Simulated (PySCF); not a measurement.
## Energy profile

The step: CH₅BFN ([CH3][B]([NH2])[F]) → BNHF ([NH][B][F]) + CH₄; bonds formed: C2–H4; bonds broken: B1–C2, N3–H4 (atoms numbered as in the saddle structure below).

B1  (-0.781, -0.314, -0.042)
C2  (0.635, 0.841, 0.034)
N3  (-0.314, -1.558, -0.018)
H4  (0.627, -0.440, 0.035)
F5  (-1.882, 0.428, -0.100)
H6  (1.718, 0.671, 0.090)
H7  (0.451, 1.402, -0.880)
H8  (0.357, 1.401, 0.925)
H9  (-0.812, -2.433, -0.044)
(Å)

Electronic energies by CCSD(T) at an estimated basis limit (MP2 extrapolated from triple and quadruple zeta, plus CCSD(T) − MP2 in triple zeta), on PBE0-D4/def2-TZVP structures; CH5BFN, closed shell; no counterpoise correction. PySCF 2.14 with density fitting (its default auxiliary sets; JK sets also for MP2 and CCSD(T)); basis: def2-TZVPP and def2-QZVPP; cores frozen in the correlated methods. Extrapolation: Hartree–Fock as exp(−7.88 √X), correlation as X^−2.97.

**Question.** Give the profile in kJ/mol, counted from the start structure. (An estimate is asked for; the value comes from the calculation.)

**Answer.** The calculation gives:
| point | kJ/mol |
| --- | --- |
| start structure | 0.0 |
| saddle | 356.4 |
| end structure | 195.3 |
| separated: BNHF (linked as [NH][B][F]; B1, N3, F5, H9; singlet) + CH4 (C2, H4, H6, H7, H8; singlet) | 198.8 |

The T1 diagnostic stays at or below 0.014.

For scale, one of the runs: CCSD(T)/def2-TZVPP, 194 basis functions, launched by `OMP_NUM_THREADS=4 python run.py`. Time: 2.8 min of wall clock on 4 CPU threads of an Intel Xeon; the host was shared. Peak host memory: 2.5 GiB.
